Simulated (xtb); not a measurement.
C2H10Al2O4, singlet, geometry from GFN2-xTB (such geometries of metal compounds can be far from the true shape); GFN1-xTB (xtb).

The xtb input:
```
$ xtb mol.xyz --gfn 1 --json

# file mol.xyz
18

Al     1.27861664    -0.10478913    -0.00879224
Al    -1.27847983     0.10484609     0.02037651
C     -0.03670196     1.75562341    -0.31964601
H      0.98916116     1.90607584     0.06485734
H     -0.64017985     2.51850419     0.18371512
H     -0.01312590     2.02294181    -1.37683142
O      1.80905857    -0.01905133     1.54985466
H      2.01234836    -0.03476708     2.47020330
O      2.29792983     0.02830284    -1.29494058
H      2.83484455     0.05258999    -2.06927220
C      0.02934674    -1.75868539    -0.30314788
H     -0.98713227    -1.90523122     0.10693582
H      0.64463238    -2.51665061     0.19329687
H     -0.01915844    -2.03638178    -1.35680243
O     -1.77195451     0.03449775     1.59188330
H     -1.95345427     0.05928468     2.51657720
O     -2.32786724    -0.04076578    -1.23997014
H     -2.88291617    -0.07260220    -2.00112969
```

It wrote (shortened):

```
   ID    Z sym.   atoms
    1   13 Al     1, 2
    2    6 C      3, 11
    3    1 H      4-6, 8, 10, 12-14, 16, 18
    4    8 O      7, 9, 15, 17

           -------------------------------------------------
          |                Calculation Setup                |
           -------------------------------------------------

molecular fragmentation (1/2 indicates fragments):
111111111111111122
# atoms in fragment 1/2:    16     2
 fragment masses (1/2) :      135.05       17.01
CMA distance (Bohr)    :   5.728
constraining FC (au)   :  0.0500

           -------------------------------------------------
          |                 G F N 1 - x T B                 |
           -------------------------------------------------

          ...................................................
          :                      SETUP                      :
          :.................................................:
          :  # basis functions                  64          :
          :  # atomic orbitals                  62          :
          :  # shells                           38          :
          :  # electrons                        48          :
          :  # halogen bonds                     0          :
          :  max. iterations                   250          :
          :  Hamiltonian                  GFN1-xTB          :
          :  restarted?                      false          :
          :  GBSA solvation                  false          :
          :  PC potential                    false          :
          :  electronic temp.          300.0000000     K    :
          :  accuracy                    1.0000000          :
          :  -> integral cutoff          0.2500000E+02      :
          :  -> integral neglect         0.1000000E-07      :
          :  -> SCF convergence          0.1000000E-05 Eh   :
          :  -> wf. convergence          0.2000000E-04 e    :
          :  Broyden damping             0.4000000          :
          :  net charge                          0          :
          :  unpaired electrons                  0          :
          ...................................................

 iter      E             dE          RMSdq      gap      omega  full diag
   1    -31.4314875 -0.314315E+02  0.744E+00    5.21       0.0  T
   2    -31.4376260 -0.613850E-02  0.441E+00    5.13       1.0  T
   3    -31.4375630  0.630317E-04  0.295E-01    5.16       1.0  T
   4    -31.4381937 -0.630681E-03  0.686E-02    5.12       1.0  T
   5    -31.4382099 -0.162079E-04  0.137E-02    5.13       1.7  T
   6    -31.4382106 -0.717203E-06  0.718E-04    5.13      32.8  T
   7    -31.4382106 -0.240716E-08  0.187E-04    5.13     126.1  T
   8    -31.4382106 -0.289216E-09  0.243E-05    5.13     969.4  T

   *** convergence criteria satisfied after 8 iterations ***

         :::::::::::::::::::::::::::::::::::::::::::::::::::::
         ::                     SUMMARY                     ::
         :::::::::::::::::::::::::::::::::::::::::::::::::::::
         :: total energy             -31.193168238544 Eh    ::
         :: gradient norm              0.064426149889 Eh/a0 ::
         :: HOMO-LUMO gap              5.127085264047 eV    ::
         ::.................................................::
         :: SCC energy               -31.438210603549 Eh    ::
         :: -> electrostatic           0.210670577476 Eh    ::
         :: repulsion energy           0.252531303967 Eh    ::
         :: dispersion energy         -0.007488938961 Eh    ::
         :: halogen bond corr.         0.000000000000 Eh    ::
         :: add. restraining           0.000000000000 Eh    ::
         :: total charge              -0.000000000000 e     ::
         :::::::::::::::::::::::::::::::::::::::::::::::::::::

           -------------------------------------------------
          |                Property Printout                |
           -------------------------------------------------

    * Orbital Energies and Occupations

         #    Occupation            Energy/Eh            Energy/eV
      -------------------------------------------------------------
         1        2.0000           -0.7358253             -20.0228
       ...           ...                  ...                  ...
        12        2.0000           -0.5057442             -13.7620
        13        2.0000           -0.4991515             -13.5826
        14        2.0000           -0.4950343             -13.4706
        15        2.0000           -0.4941534             -13.4466
        16        2.0000           -0.4878885             -13.2761
        17        2.0000           -0.4768139             -12.9748
        18        2.0000           -0.4761066             -12.9555
        19        2.0000           -0.4698107             -12.7842
        20        2.0000           -0.4681803             -12.7398
        21        2.0000           -0.4665837             -12.6964
        22        2.0000           -0.4648010             -12.6479
        23        2.0000           -0.4344006             -11.8206
        24        2.0000           -0.3838614             -10.4454 (HOMO)
        25                         -0.1954445              -5.3183 (LUMO)
        26                         -0.1896659              -5.1611
        27                         -0.1090474              -2.9673
        28                         -0.1029104              -2.8003
        29                         -0.0970498              -2.6409
        30                         -0.0913273              -2.4851
        31                         -0.0853639              -2.3229
        32                         -0.0722721              -1.9666
        33                         -0.0713144              -1.9406
        34                         -0.0662370              -1.8024
        35                         -0.0621546              -1.6913
       ...                                ...                  ...
        62                          1.8588953              50.5831
      -------------------------------------------------------------
                  HL-Gap            0.1884169 Eh            5.1271 eV
             Fermi-level           -0.2896529 Eh           -7.8819 eV

  Mulliken/CM5 charges         n(s)   n(p)   n(d)
     1Al    0.60986  0.54588   0.736  1.145  0.509
     2Al    0.60986  0.54588   0.736  1.145  0.509
     3C    -0.20585 -0.31091   1.037  3.169  0.000
     4H     0.07680  0.15584   0.923  0.000  0.000
     5H     0.04990  0.10740   0.950  0.000  0.000
     6H     0.04364  0.10140   0.956  0.000  0.000
     7O    -0.63825 -0.83179   1.616  5.023  0.000
     8H     0.35132  0.53244   0.649  0.000  0.000
     9O    -0.63926 -0.83305   1.616  5.023  0.000
    10H     0.35183  0.53278   0.648  0.000  0.000
    11C    -0.20585 -0.31091   1.037  3.169  0.000
    12H     0.07680  0.15584   0.923  0.000  0.000
    13H     0.04990  0.10740   0.950  0.000  0.000
    14H     0.04364  0.10140   0.956  0.000  0.000
    15O    -0.63825 -0.83179   1.616  5.023  0.000
    16H     0.35132  0.53244   0.649  0.000  0.000
    17O    -0.63926 -0.83305   1.616  5.023  0.000
    18H     0.35183  0.53278   0.648  0.000  0.000

Wiberg/Mayer (AO) data.
largest (>0.10) Wiberg bond orders for each atom

 ---------------------------------------------------------------------------
     #   Z sym  total        # sym  WBO       # sym  WBO       # sym  WBO
 ---------------------------------------------------------------------------
     1  13 Al   3.715 --     9 O    1.140     7 O    1.123    11 C    0.689
                             2 Al   0.268     3 C    0.262     4 H    0.104
     2  13 Al   3.715 --    17 O    1.140    15 O    1.123     3 C    0.689
                             1 Al   0.268    11 C    0.262    12 H    0.104
     3   6 C    3.922 --     6 H    0.944     5 H    0.927     4 H    0.869
                             2 Al   0.689     1 Al   0.262    11 C    0.114
     4   1 H    1.009 --     3 C    0.869     1 Al   0.104
     5   1 H    0.998 --     3 C    0.927
     6   1 H    0.998 --     3 C    0.944
     7   8 O    2.055 --     1 Al   1.123     8 H    0.841
     8   1 H    0.875 --     7 O    0.841
     9   8 O    2.053 --     1 Al   1.140    10 H    0.839
    10   1 H    0.874 --     9 O    0.839
    11   6 C    3.922 --    14 H    0.944    13 H    0.927    12 H    0.869
                             1 Al   0.689     2 Al   0.262     3 C    0.114
    12   1 H    1.009 --    11 C    0.869     2 Al   0.104
    13   1 H    0.998 --    11 C    0.927
    14   1 H    0.998 --    11 C    0.944
    15   8 O    2.055 --     2 Al   1.123    16 H    0.841
    16   1 H    0.875 --    15 O    0.841
    17   8 O    2.053 --     2 Al   1.140    18 H    0.839
    18   1 H    0.874 --    17 O    0.839
 ---------------------------------------------------------------------------

Topologies differ in total number of bonds
Writing topology from bond orders to xtbtopo.mol

 dipole moment from electron density (au)
     X       Y       Z
  -0.0001  -0.0000  -0.0100  total (Debye):    0.025

           -------------------------------------------------
          | TOTAL ENERGY              -31.193168238544 Eh   |
          | GRADIENT NORM               0.064426149889 Eh/α |
          | HOMO-LUMO GAP               5.127085264047 eV   |
           -------------------------------------------------

normal termination of xtb
```
